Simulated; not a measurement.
Compare A (`CC=C([SiH3])[SiH3]`) with its isomer B (`C[SiH]1C[SiH2]C1`).

Calculated with an electronic-structure code (gas phase, PBE0-D4/def2-TZVP geometries, no zero-point term in ΔE). CCSD(T)/CBS adds triple-zeta CCSD(T) − MP2 to the extrapolated MP2 energy (def2 sets, frozen cores). Functionals use def2-TZVPP.

A:

```xyz
15

C     1.085   -1.610   -0.998
C    -0.138   -0.778   -0.822
C    -0.311    0.220    0.056
Si    1.027    0.742    1.251
Si   -1.934    1.128    0.092
H     0.851   -2.669   -0.851
H     1.885   -1.337   -0.307
H     1.467   -1.515   -2.020
H    -0.957   -1.037   -1.497
H     0.498    1.839    2.105
H     2.236    1.246    0.542
H     1.447   -0.378    2.138
H    -2.580    1.008    1.428
H    -1.735    2.579   -0.173
H    -2.843    0.563   -0.944
```

B:

```xyz
15

C     1.344   -1.754   -0.494
Si    0.041   -0.705    0.337
C    -1.274    0.069   -0.787
Si   -1.014    1.669    0.186
C     0.586    1.006    0.944
H     0.902   -2.662   -0.912
H     1.824   -1.204   -1.308
H     2.117   -2.050    0.219
H    -0.601   -1.472    1.442
H    -2.269   -0.371   -0.807
H    -0.914    0.167   -1.816
H    -0.889    2.915   -0.622
H    -2.074    1.877    1.211
H     1.464    1.364    0.398
H     0.755    1.153    2.010
```

Task: Which isomer does CCSD(T)/CBS put lower? Give the gap. (Estimate.)

Result: The calculation gave: B, by 137.0 kJ/mol.

Task: Give E(B) − E(A) in kJ/mol with CCSD(T)/def2-TZVPP, r2SCAN-D4, ωB97M-V, B2PLYP, MP2/def2-TZVPP, HF/def2-TZVPP, PBE-D4. (An estimate is asked.)

Result: The calculation gave: CCSD(T)/def2-TZVPP -131.5, r2SCAN-D4 -147.1, ωB97M-V -145.9, B2PLYP -128.4, MP2/def2-TZVPP -144.9, HF/def2-TZVPP -105.4, PBE-D4 -142.0. None reverses the order clearly.

Largest T1 diagnostic: 0.012.

From PBE to PBE0 (25 % exact exchange), in def2-TZVPP and without D4, E(B) − E(A) moves by −10.0 kJ/mol. In def2-TZVPP, CCSD(T) changes the Hartree–Fock value by −26.0 kJ/mol (the triples alone add +0.5 kJ/mol) and MP2 changes it by −39.5 kJ/mol.

Wall times of runs on species here (15 atoms): PBE-D4/def2-TZVPP single point (2 runs), 3 to 3.9 s each; PBE0-D4/def2-TZVPP single point (2 runs), 3.7 to 4.9 s each; r2SCAN-D4/def2-TZVPP single point (2 runs), 5.5 to 7.5 s each; wB97M-V/def2-TZVPP single point (2 runs), 13 to 20 s each; PBE0-D4/def2-TZVP relaxation (2 runs), 29 to 37 s each; CCSD(T)/def2-TZVPP single point (2 runs), 9.5 to 21 min each. They ran on 4 threads of AMD EPYC 7B13 or Arm Neoverse V1. The hosts were shared with other jobs. The program was a development build.
